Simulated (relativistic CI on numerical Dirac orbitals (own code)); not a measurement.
**Sensitivity of the levels of Th³³⁺ to α and to the nuclear radius**

Computed by Dirac-Coulomb-Breit CI, orbitals from a KLI potential per configuration, derivatives by finite differences, unscaled Slater integrals, QED left out (own radial code, finite nucleus).

CI space (outside the closed core [Ar] 3d10): 4s²4p⁶4d¹⁰4f¹¹, 4s²4p⁶4d¹⁰4f¹⁰5s, 4s²4p⁶4d⁹4f¹², 4s²4p⁶4d¹⁰4f⁹5s², 4s²4p⁶4d⁸4f¹³, 4s²4p⁵4d¹⁰4f¹², 4s4p⁶4d¹⁰4f¹², 4s²4p⁴4d¹⁰4f¹³. Levels of other configurations are missing.

With x = (α/α₀)² − 1 an excitation energy changes as ω = ω₀ + qx; K = 2q/ω₀ is the relative enhancement. Terms are leading LS components, so labels can repeat. The field-shift factor is F = δν/δ⟨r²⟩ for the transition from the lowest level.

Lowest level 4s²4p⁶4d¹⁰4f¹¹ ⁴I°15/2.

```
                 Level  ω₀ (cm⁻¹)  q (cm⁻¹)  F (GHz/fm²)
 4s²4p⁶4d¹⁰4f¹¹ ²G°9/2    34006.3     -3443        0.417
4s²4p⁶4d¹⁰4f¹¹ ²H°11/2    44535.9      3169         1.18
 4s²4p⁶4d¹⁰4f¹¹ ²P°3/2    53544.3     -1932        0.969
4s²4p⁶4d¹⁰4f¹¹ ⁴I°13/2    73562.7     74250         7.38
 4s²4p⁶4d¹⁰4f¹¹ ²D°5/2    89662.9      9671         2.63
 4s²4p⁶4d¹⁰4f¹¹ ²H°9/2   103475.7     75830         8.12
 4s²4p⁶4d¹⁰4f¹¹ ⁴F°7/2   107429.7     23280         4.16
4s²4p⁶4d¹⁰4f¹¹ ⁴G°11/2   112717.9     75440         8.31
 4s²4p⁶4d¹⁰4f¹¹ ²G°7/2   117226.7     64210         7.52
 4s²4p⁶4d¹⁰4f¹¹ ⁴S°3/2   120136.0     74770         8.37
4s²4p⁶4d¹⁰4f¹¹ ²K°15/2   126276.5     66960         7.96
 4s²4p⁶4d¹⁰4f¹¹ ⁴G°9/2   134904.6     76500         8.84
 4s²4p⁶4d¹⁰4f¹¹ ²D°5/2   144812.0     65080         8.16
 4s²4p⁶4d¹⁰4f¹¹ ²P°1/2   149770.3     74700            9
4s²4p⁶4d¹⁰4f¹¹ ²I°13/2   156536.9     74680          9.2
4s²4p⁶4d¹⁰4f¹¹ ²H°11/2   162785.4    100900         11.4
 4s²4p⁶4d¹⁰4f¹¹ ⁴D°3/2   165422.1     81990         9.93
 4s²4p⁶4d¹⁰4f¹¹ ⁴G°5/2   168692.4     81190         9.95
 4s²4p⁶4d¹⁰4f¹¹ ⁴D°7/2   169142.9     77130         9.62
4s²4p⁶4d¹⁰4f¹¹ ²I°11/2   171054.7    108100         12.1
4s²4p⁶4d¹⁰4f¹¹ ²L°17/2   172712.1     67820         9.04
 4s²4p⁶4d¹⁰4f¹¹ ⁴I°9/2   181820.4    144400         15.2
 4s²4p⁶4d¹⁰4f¹¹ ²H°9/2   203061.7     84670           11
```

At this charge energies of transitions that change n are usually good to better than 1 %, and those within a shell (Δn = 0) to a few per cent. Terms inside the open d or f shell come out 10 to 20 % too wide with unscaled integrals.

(1) Which transition from the lowest level has the largest |K|?

## Answers

(1) 4s²4p⁶4d¹⁰4f¹¹ ⁴I°13/2 at 73562.7 cm⁻¹, K = 2.02.
